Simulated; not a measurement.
Values are calculated unless marked as measured or tabulated.
The copper ion Cu3+, configuration [Ar] 3d8. Level of theory: non-relativistic Kohn-Sham, r2SCAN, spin-unpolarised, spherical densities, point nucleus; meta-GGA in the generalised Kohn-Sham scheme (a radial shooting solver on a logarithmic mesh with Libxc functionals).

Local quantities along the radius. ELF = 1/(1 + alpha^2) is the electron localisation function; alpha = (tau - tau_W)/tau_unif compares the Pauli kinetic energy density with that of the uniform gas.

```
   r/bohr * ELF (the largest magnitude, 1, reaches the edge; | marks zero)
 0.003528 |                                                      *
 0.003977 |                                                      *
 0.004485 |                                                      *
 0.005056 |                                                      *
 0.005701 |                                                      *
 0.006428 |                                                      *
 0.007247 |                                                      *
 0.008171 |                                                      *
 0.009213 |                                                      *
  0.01039 |                                                      *
  0.01162 |                                                      *
   0.0131 |                                                      *
  0.01477 |                                                      *
  0.01665 |                                                      *
  0.01878 |                                                      *
  0.02117 |                                                      *
  0.02387 |                                                      *
  0.02691 |                                                     *
  0.03035 |                                                     *
  0.03421 |                                                    *
  0.03858 |                                                  *
  0.04315 |                                                *
  0.04865 |                                          *
  0.05485 |                                  *
  0.06185 |                          *
  0.06973 |                   *
  0.07862 |               *
  0.08864 |               *
  0.09995 |                  *
   0.1127 |                         *
   0.1271 |                                *
   0.1421 |                                      *
   0.1602 |                                          *
   0.1807 |                                           *
   0.2037 |                                           *
   0.2297 |                                       *
    0.259 |                               *
    0.292 |                    *
   0.3292 |            *
   0.3712 |          *
   0.4185 |              *
   0.4718 |                        *
   0.5278 |                                 *
    0.595 |                                       *
   0.6709 |                                         *
   0.7564 |                                         *
   0.8529 |                                        *
   0.9616 |                                    *
    1.084 |                              *
    1.222 |                      *
    1.378 |              *
    1.554 |       *
    1.738 |   *
     1.96 | *
     2.21 |*
    2.491 *
    2.809 *
    3.167 *
```

On this mesh the ELF has minima near r = 0.089, 0.37 bohr, which separate the shells, and maxima near 0.18 (0.81), 0.76 (0.77).

Self-consistent cycle (total energy in hartree, residual of the potential): 1: -1631.641981, 7e+00; 2: -1636.272935, 4e+00; 3: -1637.914989, 7e-01; 4: -1637.884365, 7e-01; 5: -1637.978559, 7e-02; 6: -1637.979426, 1e-02; 7: -1637.979451, 3e-03; 8: -1637.979453, 2e-04; 9: -1637.979453, 8e-05; 10: -1637.979453, 4e-06; 11: -1637.979453, 2e-06.

The run behind this took 0.09 s of wall time on one thread (processor not recorded).
